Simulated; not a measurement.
Reactions of `F[SiH]([SeH])O[SiH3]`.

Program: an electronic-structure code. Geometries: PBE0-D4/def2-TZVP. ΔE: electronic, gas phase. CCSD(T)/CBS adds triple-zeta CCSD(T) − MP2 to the extrapolated MP2 energy (def2 sets, frozen cores). This one scheme is used for every species. DFT in def2-TZVPP. B3LYP here is the variant with VWN-RPA as its local correlation; programs differ in this. Elements past krypton have def2 core potentials. For Se, Sn outer-core shells are correlated without core-valence functions, which leaves a few kJ/mol of doubt a bond. Scalar relativity is left out up to krypton. One conformer a species, not always the lowest.

| reaction | PBE-D4 (kJ/mol) | B3LYP-D4 (kJ/mol) | CCSD(T)/CBS(def2) (kJ/mol) |
| --- | --- | --- | --- |
| `F[SiH]([SeH])O[SiH3]` + `CBOC` → `COB(C)[SeH]` + `F[SiH2]O[SiH3]` | 1 | 1 | -3 |
| `F[SiH]([SeH])O[SiH3]` + `OCOB[SiH3]` → `OCOB[SeH]` + `F[SiH]([SiH3])O[SiH3]` | -16 | -12 | -9 |
| `F[SiH]([SeH])O[SiH3]` + `C1CO1` → `[SeH]C1CO1` + `F[SiH2]O[SiH3]` | 110 | 109 | 112 |
| `F[SiH]([SeH])O[SiH3]` + `[SH][SnH3]` → `[SiH3][SnH2][SH]` + `O[SiH](F)[SeH]` | 47 | 71 | 68 |
| `F[SiH]([SeH])O[SiH3]` + `O=CC[SiH3]` → `O=CC([SiH3])[SeH]` + `F[SiH2]O[SiH3]` | 103 | 106 | 107 |
| `F[SiH]([SeH])O[SiH3]` + PH₃ → `P[SeH]` + `F[SiH2]O[SiH3]` | 50 | 48 | 52 |
| `F[SiH]([SeH])O[SiH3]` → `O[SiH](F)[SeH]` + `[SiH2]` | 324 | 333 | 337 |
| `F[SiH]([SeH])O[SiH3]` + H₂ → `F[SiH2][SeH]` + `O[SiH3]` | 101 | 113 | 112 |
| `F[SiH]([SeH])O[SiH3]` + CH₃OH → `CO[SiH](F)O[SiH3]` + H₂Se | -45 | -61 | -57 |
| `F[SiH]([SeH])O[SiH3]` + SiH₄ → `F[SiH]([SiH3])O[SiH3]` + H₂Se | 67 | 74 | 80 |

Largest T1 diagnostic: 0.014, for `O=CC[SiH3]`.

Wall times of runs on species here (2 to 13 atoms): PBE-D4/def2-TZVPP single point (24 runs), 0.1 to 5.5 s each on 2 to 4 threads, plus one NVIDIA H100 GPU for one of the runs; PBE0-D4/def2-TZVP vibrational analysis (20 runs), 0.15 s to 5.4 min each on 2 to 4 threads. They ran on various AMD EPYC, Arm Neoverse and Intel Xeon processors (where recorded). Some hosts and some GPUs were shared with other jobs. The program was a development build.
